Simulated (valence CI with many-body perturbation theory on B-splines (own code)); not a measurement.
## E1 transitions of Ac8+

Calculated by relativistic CI+MBPT: three valence electrons over a frozen Dirac-Fock core [Xe] 4f14 5d10, radial functions for each j: 7 s, 7 p, 7 d, 7 f, 4 g, 2 h, with the one-electron correlation potential Σ1 (screened to all orders), the two-electron term Σ2, the three-electron term Σ3, Breit, model QED; selected single and double excitations, second order for the rest, scaled by the run's own slope (own B-spline code, finite nucleus).

No measured spectrum was set against this ion. As an estimate, levels hold to about 250 cm⁻¹ or 0.2 % of their energy and the worst to 1 %, as in measured heavy ions of charge 2 to 7; those with d or f electrons hold less well. The list stops below the first excitations out of the core.

Lines 51 to 100 of 238 in falling wavelength, among levels below 428590 cm⁻¹, chosen from the strongest by gf and those to the six lowest levels. Wavelengths and rates use the calculated energies, so an error of 600 cm⁻¹ moves a line at 2604 Å by 1.6 % and its rate by three times that or more. Electric multipoles are in the length gauge, E1 and E2 with the static RPA response of the core. Weak lines are less certain than strong ones. Lines between different terms over intervals too small for the method are left out, as are lines whose strength nearly cancels. Where a level lies close to another of its J and parity, the split of strength between their lines is uncertain. The highest levels of a list are the least certain.

Levels are named by their leading jj configuration (3d3/2^4 stands for four electrons in 3d with j = 3/2), which in mixed levels can hold well under half, so a name can repeat and another be missing. Letters in brackets count levels of one name in rising energy.

```tsv
λ vac (Å)	Upper	Lower	A (s⁻¹)	S (a.u.)
2604	(5f7/2 6s 6p3/2) J=3/2	(6p1/2^2 6p3/2) J=3/2	1.47e+04	5.12e-04
2577	(6s 6p1/2 6d3/2) J=1/2	(5f5/2 6s 6p3/2) J=3/2 [a]	5.07e+05	8.57e-03
2559	(6s 6p1/2 6d5/2) J=3/2	(5f5/2 6s 6p3/2) J=3/2 [a]	8.36e+04	2.76e-03
2551	(6s 6p1/2 6d5/2) J=5/2	(5f5/2 6s 6p3/2) J=7/2 [a]	9.94e+05	4.89e-02
2493	(6s 6p1/2 6p3/2) J=3/2 [b]	(5f5/2 6s^2) J=5/2	7.64e+06	2.34e-01
2483	(6s 6p1/2 6d3/2) J=3/2 [b]	(5f5/2 6s 6p3/2) J=5/2 [a]	5.40e+04	1.63e-03
2381	(5f5/2 6s 6p3/2) J=5/2 [b]	(6p1/2^2 6p3/2) J=3/2	1.34e+03	5.36e-05
2353	(6s 6p1/2 6d5/2) J=3/2	(5f5/2 6s 6p3/2) J=5/2 [a]	5.68e+05	1.46e-02
2314	(6s 6p1/2 6d3/2) J=3/2 [a]	(6s^2 7s) J=1/2	2.81e+04	6.87e-04
2161	(6p1/2^2 6p3/2) J=3/2	(5f5/2 6s 6p1/2) J=3/2	8.12e+02	1.62e-05
2083	(6p1/2^2 6p3/2) J=3/2	(5f7/2 6s 6p1/2) J=5/2 [a]	4.34e+05	7.74e-03
1826	(5f7/2 6s 6p3/2) J=5/2 [b]	(6p1/2^2 6p3/2) J=3/2	1.53e+05	2.75e-03
1693	(6s^2 7p1/2) J=1/2	(6s^2 7s) J=1/2	6.94e+08	3.32e+00
1679	(6p1/2^2 6p3/2) J=3/2	(6s 6p3/2^2) J=3/2	2.31e+06	2.16e-02
1664	(6p1/2^2 6p3/2) J=3/2	(6s 6p3/2^2) J=1/2	5.93e+05	5.40e-03
1581	(6p1/2^2 6p3/2) J=3/2	(5f5/2 6s 6p1/2) J=5/2	6.59e+06	5.14e-02
1557	(6s 6p1/2 6d3/2) J=3/2 [b]	(6s^2 7s) J=1/2	1.25e+06	9.35e-03
1551	(6s 6p1/2^2) J=1/2	(6s^2 6p3/2) J=3/2	3.48e+06	1.28e-02
1511	(6s 6p1/2 6d3/2) J=1/2	(6s^2 7s) J=1/2	1.28e+08	4.35e-01
1505	(6s 6p1/2 6d5/2) J=3/2	(6s^2 7s) J=1/2	3.42e+06	2.30e-02
1406	(6p1/2^2 6p3/2) J=3/2	(6s^2 6d5/2) J=5/2	3.14e+05	1.72e-03
1405	(6s 6p1/2 6d3/2) J=3/2 [a]	(5f7/2 6s 6p1/2) J=5/2 [b]	1.30e+06	7.12e-03
1278	(6s 6p1/2 6d3/2) J=5/2	(5f7/2 6s 6p1/2) J=5/2 [b]	2.05e+07	1.27e-01
1278	(6s 6p1/2 6d3/2) J=5/2	(5f7/2 6s 6p1/2) J=7/2 [c]	1.21e+07	7.49e-02
1249	(6s 6p1/2 6d3/2) J=3/2 [a]	(5f5/2 6s 6p1/2) J=3/2	2.30e+07	8.84e-02
1222	(6s 6p1/2 6d3/2) J=3/2 [a]	(5f7/2 6s 6p1/2) J=5/2 [a]	4.20e+05	1.51e-03
1164	(6s 6p3/2^2) J=5/2	(5f7/2 6s^2) J=7/2	1.60e+08	7.46e-01
1147	(6s 6p1/2 6d3/2) J=5/2	(5f5/2 6s 6p1/2) J=3/2	4.27e+06	1.91e-02
1140	(6p1/2^2 6p3/2) J=3/2	(6s^2 6d3/2) J=3/2	1.87e+06	5.46e-03
1128	(6s 6p1/2 6d5/2) J=5/2	(5f7/2 6s 6p1/2) J=5/2 [b]	4.78e+06	2.03e-02
1128	(6s 6p1/2 6d5/2) J=5/2	(5f7/2 6s 6p1/2) J=7/2 [c]	4.40e+07	1.87e-01
1125	(6s 6p1/2 6d3/2) J=5/2	(5f7/2 6s 6p1/2) J=5/2 [a]	5.30e+07	2.23e-01
1107	(6s 6p3/2^2) J=5/2	(5f5/2 6s^2) J=5/2	1.20e+07	4.83e-02
1085	(6s 6p1/2 6d3/2) J=3/2 [b]	(5f7/2 6s 6p1/2) J=5/2 [b]	2.77e+08	7.00e-01
1072	(6s 6p1/2 6d3/2) J=5/2	(5f7/2 6s 6p1/2) J=7/2 [b]	2.57e+08	9.38e-01
1071	(6s 6p1/2 6d3/2) J=3/2 [a]	(6s 6p3/2^2) J=3/2	2.39e+05	5.80e-04
1065	(6s 6p1/2 6d3/2) J=3/2 [a]	(6s 6p3/2^2) J=1/2	2.86e+04	6.81e-05
1060	(6s 6p1/2 6d5/2) J=3/2	(5f7/2 6s 6p1/2) J=5/2 [b]	7.91e+07	1.86e-01
1057	(6p1/2^2 6p3/2) J=3/2	(6s 6p3/2^2) J=5/2	3.00e+06	6.99e-03
1030	(6s 6p1/2 6d3/2) J=3/2 [a]	(5f5/2 6s 6p1/2) J=5/2	9.16e+08	1.98e+00
1029	(6s^2 6d3/2) J=3/2	(5f5/2 6s^2) J=5/2	5.67e+08	1.22e+00
1025	(6s 6p1/2 6d5/2) J=5/2	(5f5/2 6s 6p1/2) J=3/2	6.55e+06	2.09e-02
1017	(6s 6p1/2 6d3/2) J=5/2	(5f7/2 6s 6p1/2) J=7/2 [a]	4.35e+08	1.35e+00
1007	(6s 6p1/2 6d5/2) J=5/2	(5f7/2 6s 6p1/2) J=5/2 [a]	1.34e+07	4.06e-02
995.4	(6s 6p1/2 6d3/2) J=5/2	(6s 6p3/2^2) J=3/2	4.39e+06	1.28e-02
989.5	(6s 6p1/2 6d3/2) J=3/2 [b]	(5f5/2 6s 6p1/2) J=3/2	9.37e+07	1.79e-01
972.7	(6s 6p1/2 6d3/2) J=3/2 [b]	(5f7/2 6s 6p1/2) J=5/2 [a]	3.06e+08	5.56e-01
970.7	(6s 6p1/2 6d3/2) J=1/2	(5f5/2 6s 6p1/2) J=3/2	1.26e+09	1.13e+00
968.1	(6s 6p1/2 6d5/2) J=3/2	(5f5/2 6s 6p1/2) J=3/2	1.09e+08	1.96e-01
964.2	(6s 6p1/2 6d5/2) J=5/2	(5f7/2 6s 6p1/2) J=7/2 [b]	3.48e+08	9.23e-01
```

The calculation behind this took 91 s on one thread of Intel Xeon at 2.3 GHz. The host was shared, so the time is rough.
